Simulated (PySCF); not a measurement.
Several structures and their simulated spectra, in scrambled order.

A. `C1=CC2=CC(CO)=CC=C2O1`
B. SMILES c1c(C2=CCC=CO2)occ1
C. 4-ethynylpyridine (C#Cc1ccncc1)

Spectrum 1. ¹H NMR (300 MHz, computed): δ 9.00 (dd, J = 5.7, 1.0 Hz, 2H), 7.55 (dd, J = 5.7, 1.0 Hz, 2H), 3.04 (s, 1H). ¹³C{¹H} NMR (computed): δ 155.9 (CH), 134.7 (C), 132.2 (CH), 92.3 (CH), 87.5 (C).

Spectrum 2. ¹H NMR (300 MHz, computed): δ 8.29 (s, 1H), 7.79 (m, 1H), 7.73 (d, 1H), 7.48 (d, 1H), 7.10 (m, 1H), 4.95 (s, 2H), 0.34 (br s, 1H). ¹³C{¹H} NMR (computed): δ 160.6 (C), 151.6 (CH), 142.6 (C), 135.2 (C), 128.9 (CH), 128.8 (CH), 116.3 (CH), 113.5 (CH), 72.5 (CH2).

Spectrum 3. ¹H NMR (300 MHz, computed): δ 7.47 (m, 1H), 6.74 (m, 1H), 6.66 (m, 1H), 6.59 (d, 1H), 5.59 (t, 1H), 4.87 (m, 1H), 3.18 (m, 2H). ¹³C{¹H} NMR (computed): δ 155.5 (C), 149.7 (C), 148.2 (CH), 146.9 (CH), 118.2 (CH), 113.9 (CH), 105.9 (CH), 101.8 (CH), 25.1 (CH2).

- GFN2-xTB geometry
- shieldings: GIAO PBE0/pcSseg-1
- couplings computed with B3LYP/pcJ-1 (spin–dipole term left out of most H,H and C,H couplings)
- run in PySCF 2.14
- equivalent nuclei averaged, single conformer, no solvent, no relativistic terms

Chemical shifts δ = σref − σ; ¹H (σ = 31.72 ppm) and ¹³C (σ = 186.93 ppm) against TMS, all at this level. Multiplet labels drop J under 1 Hz and among equivalent protons, and merge close values. Unscaled 3J(H,H) run several per cent high. Where no couplings were computed, multiplicities follow the n + 1 count of equivalent neighbours, and m marks all less simple cases (inequivalent or close neighbours, rings, F or P nearby). Shifts are as computed. Against solution values, carbons near 30 ppm lie about +3 ppm off and those near 130 ppm about +5 ppm. Of 1211 compounds with measured shifts, 218 miss one by over three times the rms of a fit or turn the order of signals round; such compounds aren't used in these exercises. OH and NH positions are gas-phase values without hydrogen bonding to other molecules.

Which spectrum belongs to which compound?

Results:

1–C, 2–A, 3–B.

- Spectrum 1 (C): 5 ¹³C signals; δC 155.9 is an aromatic CH next to a ring nitrogen; δC 132.2 is an aromatic CH.
- Spectrum 2 (A): 9 ¹³C signals; δC 128.9 is an aromatic CH; δC 128.8 is an aromatic CH.
- Spectrum 3 (B): 9 ¹³C signals; δC 149.7 is an alkene carbon bearing oxygen; δC 148.2 is an alkene carbon bearing oxygen.

Wall times: B3LYP/pcJ-1 indirect spin-spin coupling (13 atoms), 48 s; PBE0/pcSseg-1 NMR shielding (3 runs, 13 to 19 atoms), 16 s to 3.8 min each. They ran on one thread of Intel Xeon at 2.5 GHz (where recorded). This isn't a like-for-like benchmark. Some hosts were shared with other jobs.
